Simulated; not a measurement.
Q: The fermium ion Fm6+ is in [Hg] 5f9 6p5. Method: non-relativistic Kohn-Sham, PBE, spin-polarised, spherical densities, point nucleus; computed with a radial shooting solver on a logarithmic mesh with Libxc functionals. Open shells are filled with parallel spins first. One electron is removed from 5d, 6p, 6s, 5f in turn, with full relaxation. Which removal costs least, and what does each cost?

A: 6p 98.074 eV; 5f 103.41 eV; 6s 117.43 eV; 5d 235.26 eV. The 6p electron leaves first.

Run times: 5 timed runs behind this needed 0.18 to 0.19 s of wall time each (median 0.19 s), on one thread (processor not recorded).
